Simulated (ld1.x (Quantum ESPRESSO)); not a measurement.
# Logarithmic derivatives: Bk (Z = 97), TM

ld1.x (Quantum ESPRESSO) 7.5 input, shortened:

```
&input
   title='Bk', zed=97., rel=1, dft='PBE', iswitch=3,
   config='[Rn] 5f9 6d0 7s1 7p0'
 /
 &inputp
   pseudotype=2, tm=.true., lloc=2,
   nlcc=.true., new_core_ps=.true., rcore=0.70
 /
4
6S  1  0   2.00   0.00  2.25  2.25  0.0
6P  2  1   6.00   0.00  2.55  2.55  0.0
5F  4  3   9.00   0.00  1.25  1.25  0.0
6D  3  2   0.00   0.00  2.80  2.80  0.0
 &test
   configts(1)='5f9 6s2 6p6 6d0 7s1 7p0'
 /
```

Occupied shells without a wave of their own: 7s. They enter only through the test configuration that unscreens the potential, and ld1.x also counts them in the model core charge.

The phase is arctan(r·u′/u) with u = r·R(r), unwrapped; energies in Ry, scanned from -6 to 5 Ry. A pole is an energy at which the radial function vanishes at the test radius. The pseudo phase is shifted by a multiple of π to meet the all-electron one at the reference energy, and phase errors are pseudo minus all-electron; the curves can meet again beyond the range given. Levels narrower than the energy grid can be missing from the lists of poles.

```tsv
channel	radius (bohr)	reference energy (Ry)	poles, all-electron	poles, pseudo	unbroken range about the reference energy with phases within 0.05 rad	phase error 1 Ry above the reference energy (rad)
s	3.06	-4.49	-4.46, 1.52	-4.46, 0.57	below -1.5	-0.001
p	3.06	-2.23	-2.07, 3.32	-2.08, 2.79	below -0.1	-0.004
d	3.06	-0.48	0.39	0.38	below 2.0	-0.003
f	3.06	-0.74	-0.68, 3.29	-0.68, 3.72	below 0.7	+0.012
```

The potential misses its own reference levels by up to 1.3 eV, so it is not fit for use. ld1.x takes every shell without a wave as core, so the model core holds the 7s electrons as well and exchange and correlation see them twice. This cancels in the reference configuration, but the file is broken for other ones, and its errors say nothing about a proper core correction.

Phases in the d channel:

| E (Ry) | all-electron | pseudo |
| --- | --- | --- |
| -6.00 | 1.430 | 1.430 |
| -5.74 | 1.426 | 1.426 |
| -5.48 | 1.423 | 1.423 |
| -5.22 | 1.418 | 1.418 |
| -4.96 | 1.414 | 1.414 |
| -4.70 | 1.409 | 1.409 |
| -4.44 | 1.403 | 1.403 |
| -4.18 | 1.397 | 1.397 |
| -3.92 | 1.390 | 1.390 |
| -3.66 | 1.382 | 1.382 |
| -3.40 | 1.373 | 1.373 |
| -3.14 | 1.363 | 1.362 |
| -2.88 | 1.350 | 1.350 |
| -2.62 | 1.335 | 1.335 |
| -2.36 | 1.316 | 1.316 |
| -2.10 | 1.292 | 1.292 |
| -1.84 | 1.260 | 1.259 |
| -1.58 | 1.212 | 1.212 |
| -1.32 | 1.136 | 1.136 |
| -1.06 | 0.993 | 0.992 |
| -0.80 | 0.632 | 0.631 |
| -0.54 | -0.370 | -0.370 |
| -0.28 | -1.143 | -1.143 |
| -0.02 | -1.405 | -1.406 |
| 0.24 | -1.526 | -1.528 |
| 0.50 | -1.600 | -1.603 |
| 0.76 | -1.656 | -1.661 |
| 1.02 | -1.705 | -1.712 |
| 1.28 | -1.755 | -1.766 |
| 1.54 | -1.813 | -1.831 |
| 1.80 | -1.889 | -1.922 |
| 2.06 | -2.003 | -2.070 |
| 2.32 | -2.205 | -2.364 |
| 2.58 | -2.626 | -3.017 |
| 2.84 | -3.383 | -3.804 |
| 3.10 | -3.980 | -4.200 |
| 3.36 | -4.261 | -4.382 |
| 3.62 | -4.404 | -4.483 |
| 3.88 | -4.489 | -4.547 |
| 4.14 | -4.545 | -4.591 |
| 4.40 | -4.586 | -4.625 |
| 4.66 | -4.617 | -4.653 |
| 4.92 | -4.642 | -4.675 |

The run behind this needed 4.7 s of wall time on one thread (processor not recorded).
